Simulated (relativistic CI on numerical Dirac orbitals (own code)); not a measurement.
## Rf XCV: sensitivity of the levels to the model

Base calculation: Dirac-Coulomb-Breit CI, orbitals from a KLI potential per configuration, model QED (radiative potential, 1s self-energy scaled to tabulated hydrogen-like ionisation energies), unscaled Slater integrals.

Configuration list (outside the closed core 1s2): 2s2 2p6, 2s2 2p5 3s, 2s2 2p5 3p, 2s2 2p5 3d, 2s 2p6 3s, 2s 2p6 3p, 2s2 2p5 4s, 2s 2p6 3d, 2s2 2p5 4p, 2s2 2p5 4d, 2s2 2p5 4f, 2s2 2p4 3s2, 2s2 2p4 3s 3p, 2s2 2p4 3s 3d, 2s2 2p4 3p2, 2s2 2p4 3p 3d. Levels of other configurations are missing.

The lowest level and the first level of each name with at least 55 % of one term (blank where a level has no safe partner in the second run):

```csv
Level,Base (eV),Shift (eV)
2s2 2p6 1S_0,0.0,0.0
2s2 2p5 3s 3P°_2,16116.3,+0.8
2s2 2p5 3s 1P°_1,16131.0,+0.9
2s2 2p5 3p 3D_3,18443.8,+0.2
2s2 2p5 3p 1P_1,18445.8,+0.4
2s2 2p5 3p 3P_2,18466.6,+0.1
2s2 2p5 3p 1S_0,18562.2,+1.8
2s2 2p5 3d 3P°_0,18691.6,
2s2 2p5 3d 3P°_1,18704.6,
2s2 2p5 3d 3F°_4,19106.0,
2s2 2p5 3d 3D°_3,19134.3,
2s2 2p5 3d 1P°_1,19174.2,
2s2 2p5 3s 3P°_0,23438.7,+0.7
2s2 2p5 3s 3P°_1,23440.8,0.0
```

At this charge energies of transitions that change n are usually good to better than 1 %, and those within a shell (Δn = 0) to a few per cent.

Problem. One thing was changed in a second run, which moved the levels as shown. Which?
A. QED terms removed
B. only the first 3 configurations
C. valence Slater integrals scaled by 0.9
D. Breit term removed

Solution. B. Only the first 3 configurations. With fewer configurations the levels that remain lose their mixing partners.

LS names give the leading component of a level, which can be under half, so a name can repeat, a term be missing and a line seem to break the LS rules.

Of two timed runs behind this, the shorter took 0.15 s of wall time and the longer 1.2 s, on one thread (processor not recorded).
